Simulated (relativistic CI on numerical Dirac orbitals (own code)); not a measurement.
# Electric-dipole lines of Cm XL

Calculated at this level of theory: Dirac-Coulomb-Breit CI, KLI orbitals optimised for each configuration, QED by a radiative potential, unscaled Slater integrals (own radial code, finite nucleus).

CI space (outside the closed core [Ar] 3d10): 4s2 4p6 4d10 4f11, 4s2 4p6 4d9 4f12, 4s2 4p6 4d10 4f10 5s, 4s2 4p6 4d8 4f13, 4s2 4p6 4d10 4f9 5s2, 4s2 4p6 4d10 4f10 5p, 4s2 4p5 4d10 4f12, 4s2 4p6 4d10 4f9 5s 5p, 4s2 4p6 4d10 4f10 5d, 4s2 4p6 4d10 4f9 5p2, 4s2 4p6 4d9 4f11 5s, 4s2 4p6 4d9 4f10 5s2, 4s 4p6 4d10 4f12, 4s2 4p4 4d10 4f13, 4s2 4p6 4d10 4f10 6s, 4s2 4p5 4d9 4f13, 4p6 4d10 4f13, 4s 4p6 4d9 4f13, 4s 4p6 4d10 4f11 5s, 4s 4p5 4d10 4f13, 4p6 4d10 4f12 5s. Levels of other configurations are missing.

```csv
λ vac (nm),Lower,Upper,A (s⁻¹),log gf,S velocity/length
3.1967,4s2 4p6 4d10 4f11 2G°_9/2 [2],4s2 4p6 4d9 4f12 4G_9/2 [397],2.00e+12,0.49,1.00
3.2258,4s2 4p6 4d10 4f11 2P°_3/2 [4],4s2 4p6 4d9 4f12 2P_3/2 [394],1.82e+12,0.06,0.98
3.2398,4s2 4p6 4d10 4f11 2H°_11/2 [3],4s2 4p6 4d9 4f12 2H_11/2 [377],2.33e+12,0.64,0.99
3.2472,4s2 4p6 4d10 4f11 2P°_3/2 [4],4s2 4p6 4d9 4f12 2P_1/2 [379],1.92e+12,-0.22,0.92
3.2510,4s2 4p6 4d10 4f11 4I°_15/2 [1],4s2 4p6 4d9 4f12 4I_15/2 [337],1.95e+12,0.69,0.97
3.2723,4s2 4p6 4d10 4f11 2D°_5/2 [5],4s2 4p6 4d9 4f12 2P_3/2 [394],7.06e+11,-0.34,0.92
3.2840,4s2 4p6 4d10 4f11 4I°_13/2 [6],4s2 4p6 4d9 4f12 2I_13/2 [392],5.99e+11,0.13,0.97
3.3168,4s2 4p6 4d10 4f11 4G°_11/2 [9],4s2 4p6 4d9 4f12 4H_11/2 [400],3.22e+11,-0.20,0.97
3.3210,4s2 4p6 4d10 4f11 4I°_15/2 [1],4s2 4p6 4d9 4f12 4K_17/2 [307],1.07e+11,-0.50,1.18
3.3283,4s2 4p6 4d10 4f11 2P°_3/2 [4],4s2 4p6 4d9 4f12 2D_5/2 [332],1.03e+12,0.01,1.02
3.3376,4s2 4p6 4d10 4f11 2K°_15/2 [12],4s2 4p6 4d9 4f12 4K_15/2 [398],3.50e+11,-0.03,0.97
3.3407,4s2 4p6 4d10 4f11 2D°_5/2 [5],4s2 4p6 4d9 4f12 2F_7/2 [352],7.80e+11,0.02,1.06
3.3581,4s2 4p6 4d10 4f11 2H°_11/2 [3],4s2 4p6 4d9 4f12 4H_13/2 [314],2.07e+11,-0.31,1.12
3.3586,4s2 4p6 4d10 4f11 2G°_9/2 [2],4s2 4p6 4d9 4f12 2H_11/2 [308],4.62e+11,-0.03,1.10
3.3742,4s2 4p6 4d10 4f11 2F°_7/2 [7],4s2 4p6 4d9 4f12 2G_9/2 [348],3.88e+11,-0.18,1.09
15.677,4s2 4p6 4d10 4f10 5s 4L_19/2 [65],4s2 4p6 4d10 4f10 5p 4K°_17/2 [276],3.19e+10,0.33,0.59
15.754,4s2 4p6 4d10 4f10 5s 6I_17/2 [42],4s2 4p6 4d10 4f10 5p 4I°_15/2 [244],3.30e+10,0.29,0.63
15.897,4s2 4p6 4d10 4f10 5s 4I_15/2 [59],4s2 4p6 4d10 4f10 5p 4K°_17/2 [266],2.90e+10,0.30,0.92
15.924,4s2 4p6 4d10 4f10 5s 2M_19/2 [82],4s2 4p6 4d10 4f10 5p 2N°_21/2 [288],3.20e+10,0.43,0.93
15.978,4s2 4p6 4d10 4f10 5s 4I_15/2 [43],4s2 4p6 4d10 4f10 5p 4K°_17/2 [246],2.96e+10,0.31,0.92
```

Terms are leading LS components. Brackets give the number of a level in order of energy, since labels repeat. The list gives strong lines, with weight on those to low levels, among the lowest 400 of 9817 levels, so that lines to higher ones, which can be the strongest, are missing. Levels whose partners in the same complex of configurations lie outside the list can be far off, and so can their lines. Rates are taken at the computed energies, electric ones in the length gauge. A velocity-to-length ratio far from 1 marks an uncertain rate.

At this charge energies of transitions that change n are usually good to better than 1 %, and those within a shell (Δn = 0) to a few per cent. Terms inside the open d or f shell come out 10 to 20 % too wide with unscaled integrals.

**Question.** From the table, what is the radiative lifetime of 4s2 4p6 4d9 4f12 2P_3/2?

**Answer.** The listed rates from this level add up to about 2.53e+12 s⁻¹, 98 % of its decay; with all channels τ = 3.86e-13 s.

LS names give the leading component of a level, which can be under half, so a name can repeat, a term be missing and a line seem to break the LS rules.

The calculation behind this took 16 s (wall time) on one thread (processor not recorded).
